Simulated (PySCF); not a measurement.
**Radial density of Ra⁷⁵⁺ (radium, charge +75)**

UHF, [Ne] 3s2 3p1, 2P determinant. Calculation: PySCF 2.14, in an even-tempered Gaussian basis (16 s from 25 bohr⁻², ratio 2.5; 10 p from 32 bohr⁻², ratio 2.5; 4 d from 120 bohr⁻², ratio 2.7; 4 f from 180 bohr⁻², ratio 2.7); no relativity, point nucleus.

```json
{"r (bohr)": "0.000266", "4πr²ρ (e/bohr)": "0.4157", "4πr²(ρα − ρβ)": "0.0000"}
{"r (bohr)": "0.000447", "4πr²ρ (e/bohr)": "1.139", "4πr²(ρα − ρβ)": "0.0000"}
{"r (bohr)": "0.000751", "4πr²ρ (e/bohr)": "3.055", "4πr²(ρα − ρβ)": "0.0000"}
{"r (bohr)": "0.00126", "4πr²ρ (e/bohr)": "7.898", "4πr²(ρα − ρβ)": "0.0002"}
{"r (bohr)": "0.00213", "4πr²ρ (e/bohr)": "19.20", "4πr²(ρα − ρβ)": "0.0011"}
{"r (bohr)": "0.00358", "4πr²ρ (e/bohr)": "42.10", "4πr²(ρα − ρβ)": "0.0074"}
{"r (bohr)": "0.00601", "4πr²ρ (e/bohr)": "77.71", "4πr²(ρα − ρβ)": "0.0462"}
{"r (bohr)": "0.0101", "4πr²ρ (e/bohr)": "108.6", "4πr²(ρα − ρβ)": "0.2535"}
{"r (bohr)": "0.0170", "4πr²ρ (e/bohr)": "104.5", "4πr²(ρα − ρβ)": "1.0669"}
{"r (bohr)": "0.0286", "4πr²ρ (e/bohr)": "98.87", "4πr²(ρα − ρβ)": "2.7309"}
{"r (bohr)": "0.0481", "4πr²ρ (e/bohr)": "134.3", "4πr²(ρα − ρβ)": "2.2094"}
{"r (bohr)": "0.0810", "4πr²ρ (e/bohr)": "74.68", "4πr²(ρα − ρβ)": "0.3288"}
{"r (bohr)": "0.136", "4πr²ρ (e/bohr)": "28.88", "4πr²(ρα − ρβ)": "7.9300"}
{"r (bohr)": "0.229", "4πr²ρ (e/bohr)": "9.151", "4πr²(ρα − ρβ)": "2.6110"}
{"r (bohr)": "0.385", "4πr²ρ (e/bohr)": "0.1331", "4πr²(ρα − ρβ)": "0.0278"}
```

A non-relativistic calculation at this Z misses sizeable relativistic shifts. Spin-orbit coupling, absent here, splits the open shell strongly.
